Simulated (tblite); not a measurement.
Species: C₇H₁₃PS.
SMILES with atom numbers: `[CH3:1][C:2]1=[C:3]([CH3:4])[P@@:5]([CH3:6])(=[S:7])[CH2:8][CH2:9]1` (hydrogens: H10, H11, H12 on C1; H13, H14, H15 on C4; H16, H17, H18 on C6; H19, H20 on C8; H21, H22 on C9)

Geometry (GFN2-xTB, Å), atoms numbered from 1 in this order:
```
atom  x, y, z in Å
C1     2.4578   -0.1779    0.7109
C2     1.0766   -0.2802    0.1544
C3     0.2702    0.7456   -0.1223
C4     0.5321    2.2083    0.0076
P5    -1.3202    0.1742   -0.8033
C6    -2.4882    0.1560    0.6198
S7    -2.0221    1.0577   -2.3784
C8    -0.7076   -1.5623   -0.9819
C9     0.5280   -1.6653   -0.0863
H10    2.6766    0.8308    1.0482
H11    2.5755   -0.8646    1.5483
H12    3.1864   -0.4577   -0.0506
H13   -0.1993    2.7526   -0.5908
H14    0.4376    2.5322    1.0451
H15    1.5290    2.4671   -0.3439
H16   -3.4124   -0.3227    0.2971
H17   -2.7061    1.1891    0.8892
H18   -2.0636   -0.3696    1.4721
H19   -0.4411   -1.6876   -2.0349
H20   -1.4798   -2.2936   -0.7395
H21    0.2678   -2.1127    0.8779
H22    1.2927   -2.3001   -0.5396
```

Level: GFN2-xTB in tblite, geometry and Hessian alike; calculated harmonic values, unscaled, isolated species. Errors from tens to a few hundred cm⁻¹ against measured bands are possible. One conformer, not necessarily the lowest.

Harmonic wavenumbers (cm⁻¹): 61.8, 69.3, 78.3, 100.4, 150.7, 156.2, 181.6, 196.3, 223.5, 264.2, 324.2, 357.7, 384.4, 456.3, 528.7, 598.8, 679.8, 741.1, 745.9, 774.5, 838.6, 844.5, 873.1, 914.2, 981.6, 1013.2, 1025.5, 1045.9, 1092.6, 1105.0, 1143.6, 1181.8, 1220.7, 1233.2, 1295.9, 1309.7, 1397.7, 1400.4, 1411.7, 1428.0, 1431.1, 1467.8, 1469.6, 1476.0, 1478.1, 1486.0, 1703.2, 2934.2, 2953.8, 2971.4, 2974.5, 2985.7, 2993.1, 2996.0, 2998.0, 3003.5, 3011.6, 3017.5, 3022.6, 3059.7.

A = 1783, B = 893.4, C = 769.9 MHz; mass 160.048 u (most abundant isotopes); point group C1, symmetry number 1.

Zero-point energy?

Half the sum of the wavenumbers: 39632 cm⁻¹ = 474.11 kJ/mol.

Entropy at 200 K, 1 bar (ideal gas, RRHO, classical rotation)?

Translation 163.86, rotation 120.33, vibration 103.85: S = 388.0 J/(mol K).

And Cp and H(200 K) − H(0)?

Cp = 141.14 J/(mol K), of which vibrations give 107.88 (their classical limit is 60 R = 498.9); H(200 K) − H(0) = 18.10 kJ/mol without the zero-point energy, 11.44 from vibrations.

Blend soft modes into free rotors: weight 1/[1 + (100 cm⁻¹/ν̃)⁴] for the oscillator and the rest for a rotor with moment μB/(μ + B), μ = h/(8π²ν), B = 10⁻⁴⁴ kg m². What vibrational entropy results?

98.14 J/(mol K) in place of 103.85, which changes −T·S at 200 K by +1.14 kJ/mol.

What must be added to the electronic energy to get the Gibbs energy at 200 K and 1 bar?

ZPE + [H(200 K) − H(0)] − T·S = 474.11 + 18.10 − 77.61 = 414.60 kJ/mol.

Hindered rotation and anharmonicity are outside this model. Other conformers, if any are populated, would add a mixing term that is left out. The structure is chiral; the term R ln 2 for an equal mix with its mirror image is left out.

Timing: the GFN2-xTB harmonic vibrations run behind this (22 atoms in its input) took 1.9 s on one thread of Arm Neoverse N1. The host was shared, so the time is rough.
